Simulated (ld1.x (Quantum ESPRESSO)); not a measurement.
Building the RRKJ potential for Sm (Z = 62) (PBE, scalar-relativistic).

ld1.x (Quantum ESPRESSO) 7.5 was run on this input:

```
&input
   title='Sm', zed=62., rel=1, dft='PBE', iswitch=3,
   config='[Xe] 4f5 5d1 6s2 6p0',
   nld=3, rlderiv=2.45, eminld=-5.0, emaxld=5.0, deld=0.02
 /
 &inputp
   pseudotype=2, tm=.false., lloc=2,
   nlcc=.true.,
   file_pseudopw='Sm.UPF', file_wfcaegen='ae.wfc', file_wfcncgen='nc.wfc', file_beta='beta', file_chi='chi'
 /
3
5S  1  0   2.00   0.00  1.30  1.30  0.0
5P  2  1   6.00   0.00  2.25  2.25  0.0
5D  3  2   1.00   0.00  2.00  2.00  0.0
 &test
   configts(1)='5s2 5p6 5d1 6s2 6p0'
 /
```

Command:

```bash
ld1.x < Sm.in > Sm.out
```

Output (shortened: banner, matrices, multipoles, cross overlaps and the repeated all-electron block are left out):

```
[... start of the log left out ...]
     s(3P/3P) =  1.000000  <r> =   0.2533  <r2> =    0.0744  r(max) =   0.2283
     s(4S/4S) =  1.000000  <r> =   0.5783  <r2> =    0.3773  r(max) =   0.5408
     s(4P/4P) =  1.000000  <r> =   0.6119  <r2> =    0.4257  r(max) =   0.5615
     s(3D/3D) =  1.000000  <r> =   0.2310  <r2> =    0.0628  r(max) =   0.1869
     s(5S/5S) =  1.000000  <r> =   1.3873  <r2> =    2.1637  r(max) =   1.2497
     s(5P/5P) =  1.000000  <r> =   1.6186  <r2> =    2.9754  r(max) =   1.4160
     s(4D/4D) =  1.000000  <r> =   0.6675  <r2> =    0.5167  r(max) =   0.5830
     s(4F/4F) =  1.000000  <r> =   0.9249  <r2> =    1.1280  r(max) =   0.6052
     s(5D/5D) =  1.000000  <r> =   2.8596  <r2> =   10.0661  r(max) =   2.0095
     s(6S/6S) =  1.000000  <r> =   4.0995  <r2> =   19.0865  r(max) =   3.4829
     s(6P/6P) =  1.000000  <r> =   5.7239  <r2> =   37.7718  r(max) =   4.6430

     ------------------------ End of All-electron run ------------------------

     --------------------- Generating NC pseudopotential ---------------------

      Generating local pot.: lloc=2, matching radius rcloc =   2.0000

      Computing core charge for nlcc:

       r > 1.06 : true rho core
       r < 1.06 : rho core = a sin(br)/r    a=  17.76  b=   2.51

      Integrated core pseudo-charge :  12.37
     Message from routine compute phi:
     negative determinant

      ld=  -0.240824 f2ae -3.249692 faenor  0.460131
           0        1260        1259   99.272204250621940

 %%%%%%%%%%%%%%%%%%%%%%%%%%%%%%%%%%%%%%%%%%%%%%%%%%%%%%%%%%%%%%%%%%%%%%%%%%%%%%
     Error in routine compute_chi (1):
     n is too large
 %%%%%%%%%%%%%%%%%%%%%%%%%%%%%%%%%%%%%%%%%%%%%%%%%%%%%%%%%%%%%%%%%%%%%%%%%%%%%%

     stopping ...
```

The run stopped because the Bessel-function wave could not be built (negative determinant in compute_phi), and the routine for χ then failed on it.

The run took about 0.75 s on one core of a shared server CPU.
